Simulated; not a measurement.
```yaml
crystal:
  periodic: [true, true, true]
  atoms:
    - {symbol: C, position_ang: [-0.676406, -0.434091, 1.307358]}
    - {symbol: C, position_ang: [0.699538, -0.873784, 0.665069]}
    - {symbol: C, position_ang: [0.610284, -0.849167, -0.914259]}
    - {symbol: C, position_ang: [1.343166, 0.322365, -0.145977]}
    - {symbol: C, position_ang: [0.101661, 1.306059, -0.461794]}
    - {symbol: C, position_ang: [-1.145062, 0.587862, 0.196025]}
    - {symbol: C, position_ang: [-0.631302, 0.134477, -1.229920]}
    - {symbol: H, position_ang: [-1.404155, -1.315322, 1.423326]}
    - {symbol: H, position_ang: [-0.538227, 0.068780, 2.330913]}
    - {symbol: H, position_ang: [1.385368, -1.630436, 1.164605]}
    - {symbol: H, position_ang: [1.040721, -1.647611, -1.595578]}
    - {symbol: H, position_ang: [2.444016, 0.595592, -0.124524]}
    - {symbol: H, position_ang: [0.151011, 2.412413, -0.707820]}
    - {symbol: H, position_ang: [-2.128221, 1.153701, 0.271168]}
    - {symbol: H, position_ang: [-1.252414, 0.169130, -2.178604]}
basis:
  gaussian: {orbitals: pcseg-2}
hamiltonian: {xc: {name: PBE}, dispersion: d3bj}
output: {forces: true}
```

```sh
$ dft run in.yaml --threads 2 --pin off --events-out ev --progress --plain --max-ram 22528MiB --backend cuda --devices 0, --max-vram 18GiB
```

It prints (some lines left out):

```
Error: YAML parse error: error: line 2 column 3: crystal: missing field `lattice` (a structure is typed as `lattice` and `atoms`, a molecule's as `atoms` in Å alone, or read from a run's directory, `checkpoint`)
 --> <input>:2:3
1 | crystal:
2 |   periodic: [true, true, true]
3 |   atoms:
4 |     - {symbol: C, position_ang: [-0.676406, -0.434091, 1.307358]}
```

Question: Something in this input is off. What?

Answer: The molecule is marked periodic without a cell. The program refused the input.
